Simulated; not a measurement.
The numbers below are computed, except where a source is named.
Coulomb parameter of the 6d shell of the hassium ion Hs3+ in the model configuration [Rn] 5f14 6d4 7s1, as a second difference U = [E(n + 0.5) + E(n - 0.5) - 2 E(n)] / (0.5)^2 with all orbitals relaxed. "Bare": the charge of the atom changes with n. "Screened": the 7s shell takes up the change at fixed total charge, which measures U(6d,6d) + U(7s,7s) - 2 U(6d,7s). Code: a radial shooting solver on a logarithmic mesh with Libxc functionals. Model: scalar-relativistic Kohn-Sham, r2SCAN, spin-unpolarised, spherical densities, finite nucleus; meta-GGA in the generalised Kohn-Sham scheme; Fermi nuclear charge, rms radius 5.97 fm (estimated from 0.836 A^(1/3) + 0.57 fm). Estimate both.

Answer. U(bare) = 11.407 eV, U(screened by 7s) = 0.250 eV, against the Slater integral F0(6d,6d) = 13.655 eV with frozen orbitals.

Timing: 5 timed runs behind this took 0.23 to 0.25 s of wall time each (median 0.24 s), on one thread (processor not recorded).
